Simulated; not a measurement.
Mt I, configuration [Rn] 5f14 6d7 7s2 (a chosen configuration; the ground configuration is not known).

Method: Dirac Kohn-Sham, revPBE, spin-unpolarised, spherical densities, finite nucleus; open shells fill j = l - 1/2 first; Fermi nuclear charge, rms radius 6.02 fm (estimated from 0.836 A^(1/3) + 0.57 fm); computed with a radial shooting solver on a logarithmic mesh with Libxc functionals.

Energy parts (hartree):
| part | energy |
|---|---|
| total | -43951.2107 |
| kinetic | 60896.8321 |
| electron-nucleus | -120016.7935 |
| Hartree | 15834.6508 |
| exchange-correlation | -665.9002 |

Orbitals (lengths in bohr, moments of r in powers of bohr; r(max) is where P^2 peaks):
| orbital | occ. | eigenvalue (hartree) | <1/r> | <r^2> | r(max) | small-component weight |
|---|---|---|---|---|---|---|
| 1s1/2 | 2 | -6533.464 | 173.6 | 0.0001552 | 0.005677 | 1.92e-01 |
| 2s1/2 | 2 | -1309.628 | 46.06 | 0.002214 | 0.03651 | 4.71e-02 |
| 2p1/2 | 2 | -1274.515 | 46.52 | 0.001442 | 0.02424 | 4.76e-02 |
| 2p3/2 | 4 | -932.9091 | 27.83 | 0.002591 | 0.03572 | 3.67e-02 |
| 3s1/2 | 2 | -347.8934 | 16.26 | 0.01456 | 0.1047 | 1.65e-02 |
| 3p1/2 | 2 | -330.8062 | 16.27 | 0.01276 | 0.09546 | 1.66e-02 |
| 3p3/2 | 4 | -248.7481 | 11.30 | 0.01873 | 0.1178 | 1.33e-02 |
| 3d3/2 | 4 | -221.8943 | 11.20 | 0.01375 | 0.08923 | 1.32e-02 |
| 3d5/2 | 6 | -207.3865 | 10.41 | 0.01528 | 0.09476 | 1.25e-02 |
| 4s1/2 | 2 | -97.55318 | 6.933 | 0.06565 | 0.2319 | 6.37e-03 |
| 4p1/2 | 2 | -89.26412 | 6.852 | 0.06387 | 0.2262 | 6.29e-03 |
| 4p3/2 | 4 | -66.15384 | 5.158 | 0.08821 | 0.2673 | 5.04e-03 |
| 4d3/2 | 4 | -53.20663 | 4.990 | 0.08419 | 0.2533 | 4.81e-03 |
| 4d5/2 | 6 | -49.36483 | 4.711 | 0.09122 | 0.2641 | 4.55e-03 |
| 4f5/2 | 6 | -32.34344 | 4.492 | 0.07904 | 0.2168 | 4.20e-03 |
| 4f7/2 | 8 | -31.22665 | 4.388 | 0.08215 | 0.2214 | 4.09e-03 |
| 5s1/2 | 2 | -24.37656 | 3.190 | 0.2573 | 0.4641 | 2.36e-03 |
| 5p1/2 | 2 | -20.73665 | 3.086 | 0.2684 | 0.4693 | 2.26e-03 |
| 5p3/2 | 4 | -14.28688 | 2.429 | 0.3687 | 0.5476 | 1.75e-03 |
| 5d3/2 | 4 | -8.97518 | 2.221 | 0.4232 | 0.5690 | 1.51e-03 |
| 5d5/2 | 6 | -8.04784 | 2.105 | 0.4602 | 0.5917 | 1.41e-03 |
| 6s1/2 | 2 | -4.05925 | 1.386 | 1.122 | 0.9349 | 6.59e-04 |
| 6p1/2 | 2 | -2.81519 | 1.270 | 1.312 | 0.9886 | 5.65e-04 |
| 5f5/2 | 6 | -1.89006 | 1.700 | 0.6915 | 0.6492 | 9.67e-04 |
| 5f7/2 | 8 | -1.70963 | 1.654 | 0.7282 | 0.6625 | 9.26e-04 |
| 6p3/2 | 4 | -1.58998 | 0.9827 | 1.990 | 1.190 | 3.75e-04 |
| 7s1/2 | 2 | -0.29118 | 0.4722 | 8.336 | 2.286 | 8.54e-05 |
| 6d3/2 | 4 | -0.25665 | 0.6873 | 4.255 | 1.488 | 1.84e-04 |
| 6d5/2 | 3 | -0.17680 | 0.6256 | 5.218 | 1.590 | 1.52e-04 |
| 7p1/2 | 0 | -0.08729 | 0.3453 | 16.33 | 2.842 | 4.29e-05 |

The highest occupied level is 6d5/2 at -4.811 eV. The electron density at the nucleus is 2.677e+07 e/bohr^3. Summed over all electrons, <r^2> = 82.05 bohr^2, which gives a Langevin (diamagnetic) susceptibility term of -65 x 10^-6 cm^3/mol. The density falls to 0.001 e/bohr^3 at r = 4.54 bohr.

Timing: the run behind this took 0.36 s on one thread (processor not recorded).
